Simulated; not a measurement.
Results of a calculation; reference values are marked as such.
Rn5+, configuration [Hg] 6p1. Code: a radial shooting solver on a logarithmic mesh with Libxc functionals. Model: scalar-relativistic Kohn-Sham, exchange-only LDA, spin-polarised, spherical densities, point nucleus; open shells are filled with parallel spins first (spin-orbit coupling, left out, can overturn this in heavy ions).

Normalised radial functions P(r) = r R(r), r in bohr:

| r | 5p up | 5p down | 5d up |
|---|---|---|---|
| 0.001215 | 0.0052 | 0.0052 | 0.0000 |
| 0.001901 | 0.0107 | 0.0107 | 0.0001 |
| 0.002952 | 0.0217 | 0.0217 | 0.0003 |
| 0.004583 | 0.0432 | 0.0432 | 0.0009 |
| 0.007174 | 0.0846 | 0.0847 | 0.0030 |
| 0.01114 | 0.1545 | 0.1546 | 0.0094 |
| 0.0173 | 0.2547 | 0.2548 | 0.0278 |
| 0.02707 | 0.3484 | 0.3486 | 0.0768 |
| 0.04203 | 0.3118 | 0.3120 | 0.1805 |
| 0.06526 | -0.0008 | -0.0008 | 0.3352 |
| 0.1021 | -0.4458 | -0.4460 | 0.4021 |
| 0.1586 | -0.2971 | -0.2972 | 0.0976 |
| 0.2463 | 0.5462 | 0.5465 | -0.4783 |
| 0.3855 | 0.4374 | 0.4375 | -0.4242 |
| 0.5985 | -0.8932 | -0.8936 | 0.5364 |
| 0.9293 | -1.1912 | -1.1917 | 1.1144 |
| 1.454 | -0.4258 | -0.4246 | 0.6946 |
| 2.258 | -0.0450 | -0.0442 | 0.1721 |
| 3.507 | -0.0009 | -0.0008 | 0.0124 |
| 5.489 | 0.0000 | 0.0000 | 0.0001 |

5p up: eigenvalue -182.42 eV, 3 radial nodes at r = 0.0652, 0.187, 0.450 bohr, <r> = 0.869 bohr, 90 % of the charge inside 1.24 bohr. 5p down: eigenvalue -182.30 eV, 3 radial nodes at r = 0.0652, 0.187, 0.450 bohr, <r> = 0.868 bohr, 90 % of the charge inside 1.24 bohr. 5d up: eigenvalue -100.53 eV, 2 radial nodes at r = 0.171, 0.480 bohr, <r> = 1.06 bohr, 90 % of the charge inside 1.57 bohr.

The run behind this took 0.33 s of wall time on one thread (processor not recorded).
